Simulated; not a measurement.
All-electron atom: the plutonium ion Pu3+ in [Rn] 5f5 (the NIST ground configuration).

All-electron calculation, Dirac Kohn-Sham, XLYP, spin-unpolarised, spherical densities, finite nucleus; open shells are shared between the two j in proportion to 2j + 1; Fermi nuclear charge, rms radius 5.8948 fm. Program: a radial shooting solver on a logarithmic mesh with Libxc functionals.

Energy parts (eV):
part                       energy
total                  -807387.20
kinetic                 998930.74
electron-nucleus      -2090624.47
Hartree                 297913.02
exchange-correlation    -13606.49

Orbitals (lengths in bohr, moments of r in powers of bohr):
| orbital | occ. | eigenvalue (eV) | <1/r> |
|---|---|---|---|
| 1s1/2 | 2 | -121912.9 | 127.3 |
| 2s1/2 | 2 | -22978.68 | 32.35 |
| 2p1/2 | 2 | -22202.55 | 32.35 |
| 2p3/2 | 4 | -17940.36 | 23.37 |
| 3s1/2 | 2 | -5860.083 | 11.75 |
| 3p1/2 | 2 | -5500.520 | 11.67 |
| 3p3/2 | 4 | -4512.966 | 9.288 |
| 3d3/2 | 4 | -3937.458 | 9.192 |
| 3d5/2 | 6 | -3739.439 | 8.723 |
| 4s1/2 | 2 | -1530.609 | 5.039 |
| 4p1/2 | 2 | -1366.292 | 4.933 |
| 4p3/2 | 4 | -1106.014 | 4.116 |
| 4d3/2 | 4 | -842.8942 | 3.938 |
| 4d5/2 | 6 | -795.3391 | 3.774 |
| 4f5/2 | 6 | -449.1625 | 3.515 |
| 4f7/2 | 8 | -436.5375 | 3.453 |
| 5s1/2 | 2 | -362.6631 | 2.253 |
| 5p1/2 | 2 | -297.5708 | 2.142 |
| 5p3/2 | 4 | -234.2312 | 1.837 |
| 5d3/2 | 4 | -138.3886 | 1.616 |
| 5d5/2 | 6 | -128.9401 | 1.553 |
| 6s1/2 | 2 | -74.7140 | 0.9530 |
| 6p1/2 | 2 | -55.4949 | 0.8487 |
| 6p3/2 | 4 | -44.8774 | 0.7237 |
| 5f5/2 | 2.14286 | -28.5953 | 1.035 |
| 5f7/2 | 2.85714 | -27.4595 | 1.008 |

The highest occupied level is 5f7/2 at -27.459 eV. For comparison, the ionisation energy in NIST's Atomic Spectra Database is 35.0 eV (semi-empirical). In exact Kohn-Sham theory the highest level is minus the ionisation energy, but local and semilocal functionals leave it too shallow, through self-interaction and a potential that decays too fast; potentials with the right tail come closer. Summed over all electrons, <r^2> = 51.51 bohr^2, which gives a Langevin (diamagnetic) susceptibility term of -40.8 x 10^-6 cm^3/mol.

Beside tabulated values, note that spin-unpolarised runs miss the spin-polarisation part of the exchange energy of open shells.

Time and hardware: the calculation behind this took 0.26 s on one thread of Arm Neoverse N1. The host was shared, so the time is rough.
